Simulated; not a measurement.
Reactions of C2H5ClFNSi, SMILES `C=C[Si](N)(F)Cl`.

Gas-phase electronic energies from the program, PBE0-D4/def2-TZVP geometries. CCSD(T)/CBS adds triple-zeta CCSD(T) − MP2 to the extrapolated MP2 energy (def2 sets, frozen cores). This one scheme is used for every species. Functionals use def2-TZVPP. For Se outer-core shells are correlated without core-valence functions, which leaves a few kJ/mol of doubt a bond. Scalar relativity is left out up to krypton. One conformer a species, not always the lowest.

| reaction | B2PLYP (eV) | CCSD/CBS(def2) (eV) | CCSD(T)/CBS(def2) (eV) |
| --- | --- | --- | --- |
| `C=C[Si](N)(F)Cl` + H–F → `C=C[Si](F)(F)Cl` + NH₃ | -0.90 | -0.85 | -0.83 |
| `C=C[Si](N)(F)Cl` + H₂ → `C=C[SiH](N)Cl` + H–F | 1.36 | 1.31 | 1.33 |
| `C=C[Si](N)(F)Cl` + H₂ → `N[SiH](F)Cl` + ethylene | -0.18 | -0.16 | -0.10 |
| `C=C[Si](N)(F)Cl` + NH₃ → `N[Si](N)(F)Cl` + ethylene | -0.72 | -0.73 | -0.70 |
| `C=C[Si](N)(F)Cl` + `O[SiH2][SeH]` → `C=C[Se][SiH2]O` + `N[SiH](F)Cl` | 0.46 | 0.50 | 0.47 |
| `C=C[Si](N)(F)Cl` + H₂O → `C=C[Si](N)(O)Cl` + H–F | 0.47 | 0.46 | 0.44 |
| `C=C[Si](N)(F)Cl` + H₂ → `C=C[SiH](F)Cl` + NH₃ | 0.49 | 0.50 | 0.53 |
| `C=C[Si](N)(F)Cl` → `C=CCl` + `N[Si]F` | 3.02 | 3.19 | 3.18 |
| `C=C[Si](N)(F)Cl` + CH₃OH → `CO[Si](N)(F)Cl` + ethylene | -1.16 | -1.16 | -1.13 |
| `C=C[Si](N)(F)Cl` + CH₃OH → `C=C[Si](N)(F)OC` + HCl | -0.11 | -0.11 | -0.10 |

Largest T1 diagnostic: 0.014, for `N[Si]F`.

Wall-clock times of runs on species here (2 to 15 atoms): PBE0-D4/def2-TZVPP single point (20 runs), 0.05 to 4.6 s each on 2 to 4 threads, plus one NVIDIA H100 GPU for 2 of the runs; PBE0-D4/def2-TZVP vibrational analysis (17 runs), 0.15 s to 3.2 min each on 2 to 4 threads. They ran on various AMD EPYC, Arm Neoverse and Intel Xeon processors (where recorded). Some hosts and some GPUs were shared, so the times are rough. The program was a development build.
